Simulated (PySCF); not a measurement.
Structure with atom numbers: `[CH:1]#[C:2][Si@@H:3]1[SiH2:4][SiH2:5][Si@H:6]1[O:7][CH3:8]`. Hydrogens are named by the atom that carries them. Ha(Si4), Ha(Si5) are cis to C2 on the ring; Hb(Si4), Hb(Si5) are trans to C2 on the ring.

[PySCF: GFN2-xTB structure; shieldings: GIAO PBE0/pcSseg-1; a single conformation; one averaged value for each set of equivalent atoms; no solvent model; no relativistic terms]

Scale: 13C (σ = 186.93 ppm) and 1H (σ = 31.72 ppm) and 29Si (σ = 349.16 ppm) vs TMS; 17O (σ = 336.08 ppm) vs H2O (reference shieldings calculated alike).

| atoms | nucleus | count | δ (ppm) |
| --- | --- | --- | --- |
| O7 | 17O | 1 | -13.3 |
| Si5 | 29Si | 1 | ? |
| Hb(Si5) | 1H | 1 | 4.26 |
| Ha(Si5) | 1H | 1 | 3.92 |
| C2 | 13C | 1 | ? |
| Si6 | 29Si | 1 | 27.7 |
| H(C8) | 1H | 3 | 3.63 |
| H(C1) | 1H | 1 | 2.25 |
| Hb(Si4) | 1H | 1 | 4.24 |
| C1 | 13C | 1 | ? |
| Si4 | 29Si | 1 | -92.5 |
| H(Si6) | 1H | 1 | ? |
| Ha(Si4) | 1H | 1 | 4.20 |
| Si3 | 29Si | 1 | -66.7 |
| H(Si3) | 1H | 1 | 5.18 |
| C8 | 13C | 1 | ? |

Fill in the missing shifts.

Answers


- C1: 110.5 ppm, terminal alkyne carbon
- C2: 84.2 ppm, alkyne carbon; the triple bond shields along its axis, which puts it between sp3 and sp2 carbons
- C8: 55.2 ppm, methyl carbon bonded to O; pulled downfield by the heteroatom
- H(Si6): 6.38 ppm, hydrogen on a silicon bonded to O, 2 Si, in a 4-membered ring
- Si5: -103.7 ppm, silicon bonded to 2 Si, 2 H, in a 4-membered ring

Shifts are as computed. Against solution values, carbons near 30 ppm lie about +3 ppm off and those near 130 ppm about +5 ppm. Of 1211 compounds with measured shifts, 218 miss one by over three times the rms of a fit or turn the order of signals round; such compounds aren't used in these exercises. Experimental scales use liquid or dissolved standards, which lie at an offset from isolated H2O (liquid H2O: subtract about 36 ppm).

The PBE0/pcSseg-1 NMR shielding run behind this (18 atoms in its input) took 2.8 min (wall time) on one thread of Intel Xeon at 2.5 GHz, with a peak memory of 0.96 GiB. The host was shared with other jobs, which can slow a run.
